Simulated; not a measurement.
Species: Lv106+. Configuration: [Ne] (not the ground configuration). Calculated with a radial shooting solver on a logarithmic mesh with Libxc functionals: scalar-relativistic Kohn-Sham, r2SCAN, spin-polarised, spherical densities, finite nucleus; meta-GGA in the generalised Kohn-Sham scheme; Fermi nuclear charge, rms radius 6.12 fm (estimated from 0.836 A^(1/3) + 0.57 fm).

Unscreened Slater integrals over Kohn-Sham orbitals (cm^-1). They are taken over the spin-up orbitals.

integral        value
F0(2p,2p)     5139300
F2(2p,2p)     2385300
F0(2p,2s)     5161400
G1(2p,2s)     3083300
F0(2p,1s)     7138300
G1(2p,1s)     1224800
F0(2s,2s)     5266100
F0(2s,1s)     7736600
G0(2s,1s)      959470
F0(1s,1s)  2.3825e+07

The calculation behind this took 0.08 s of wall time on one thread (processor not recorded).
